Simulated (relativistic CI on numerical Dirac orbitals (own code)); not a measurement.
**What each ingredient does to the levels of Ra LXVI**

Base calculation: Dirac-Coulomb-Breit CI, orbitals from a KLI potential per configuration, QED by a radiative potential, unscaled Slater integrals.

Configurations in the expansion (outside the closed core [Ne]): 3s²3p⁶3d⁵, 3s²3p⁵3d⁶, 3s²3p⁴3d⁷, 3s3p⁶3d⁶, 3p⁶3d⁷, 3s3p⁵3d⁷, 3s²3p⁶3d⁴4s, 3s²3p⁶3d⁴4p, 3s²3p⁴3d⁶4s, 3s²3p⁶3d⁴4d, 3s²3p⁴3d⁶4p, 3s²3p⁵3d⁵4s, 3s²3p⁶3d⁴4f, 3s3p⁵3d⁶4s, 3s²3p⁵3d⁵4p, 3s3p⁵3d⁶4p, 3s²3p⁶3d³4s², 3s3p⁶3d⁵4s, 3s²3p⁶3d³4s4p, 3p⁶3d⁶4p. Levels of other configurations are missing.

Variants: (1) configuration mixing switched off; (2) only the first 3 configurations. Shifts of the energy above 3s²3p⁶3d⁵ ²D5/2, in eV, for the lowest level and the first level of each name with at least 55 % of one term (blank where a level changes its place among those of its configuration and J or its character, or is not in the variant):

```json
{"Level": "3s²3p⁶3d⁵ ²D5/2", "Base": "0.000", "Δ(1)": "0.000", "Δ(2)": "0.000"}
{"Level": "3s²3p⁶3d⁵ ²D3/2", "Base": "203.897", "Δ(1)": "+0.740", "Δ(2)": "-0.019"}
{"Level": "3s²3p⁶3d⁵ ⁴G9/2", "Base": "317.932", "Δ(1)": "-1.899", "Δ(2)": "-0.287"}
{"Level": "3s²3p⁶3d⁵ ²I13/2", "Base": "320.924", "Δ(1)": "-2.779", "Δ(2)": "-0.573"}
{"Level": "3s²3p⁶3d⁵ ⁴D1/2", "Base": "325.705", "Δ(1)": "-0.927", "Δ(2)": "-0.019"}
{"Level": "3s²3p⁶3d⁵ ²G7/2", "Base": "337.093", "Δ(1)": "-1.135", "Δ(2)": "-0.052"}
{"Level": "3s²3p⁶3d⁵ ⁴F5/2", "Base": "340.506", "Δ(1)": "-0.491", "Δ(2)": "-0.190"}
{"Level": "3s²3p⁶3d⁵ ²P3/2", "Base": "379.808", "Δ(1)": "+0.438", "Δ(2)": "+0.186"}
{"Level": "3s²3p⁵3d⁶ ⁴H°13/2", "Base": "706.053", "Δ(1)": "-3.431", "Δ(2)": "-0.337"}
{"Level": "3s²3p⁵3d⁶ ⁴I°15/2", "Base": "715.838", "Δ(1)": "-3.680", "Δ(2)": "-0.586"}
```

At this charge energies of transitions that change n are usually good to better than 1 %, and those within a shell (Δn = 0) to a few per cent.

Ionisation energy from the two ground configurations alone: base 7383.1 eV. The NIST ASD value (theoretical) is 7380 eV.

LS names give the leading component of a level, which can be under half, so a name can repeat, a term be missing and a line seem to break the LS rules.

Run times: 3 timed runs behind this needed 0.41 to 15 s of wall time each, on one thread (processor not recorded).
